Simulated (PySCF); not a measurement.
# Po⁺: excitation energy

Po⁺ [Xe] 4f14 5d10 6s2 6p3 (4S) → Po⁺ [Xe] 4f14 5d10 6s2 6p2 6d1 (high-spin determinant), as a difference of total energies. Computed with PySCF 2.14 in x2c-TZVPPall with one added diffuse shell each of s, p, d, f type (12s8p7d4f, 99 functions), with the spin-free X2C one-electron Hamiltonian (Gaussian nucleus). Correlated levels: valence: [Xe] 4f14 5d10 frozen; valence and next inner shell: [Kr] 4d10 4f14 frozen. The calculations carry no spin-orbit coupling.

```
                                method  excitation energy (eV)
                                   UHF                  10.776
                                   LDA                  10.309
                                   PBE                  10.140
                                  PBE0                  10.424
                                r2SCAN                  10.661
                                  PW91                  10.180
                                  BLYP                  10.037
                                 B97-3                  10.369
                         MP2 (valence)                  10.732
                     SCS-MP2 (valence)                  10.728
    MP2 (valence and next inner shell)                  10.807
SCS-MP2 (valence and next inner shell)                  10.749
```

Problem. How much does correlation contribute at MP2 (valence and next inner shell)?

Solution. 10.807 − (10.776) = 0.031 eV, measured against UHF.

Spin-orbit coupling is strong in these open shells (close to jj coupling). The scalar numbers leave it out and a first-order estimate fails, so it can dominate the gap to the real levels.

The promoted electron is Rydberg-like, and one or two diffuse shells describe it only roughly, which tends to raise the upper state.

One determinant can mix LS terms or lose the atom's symmetry, so its energy needn't be that of a pure term.
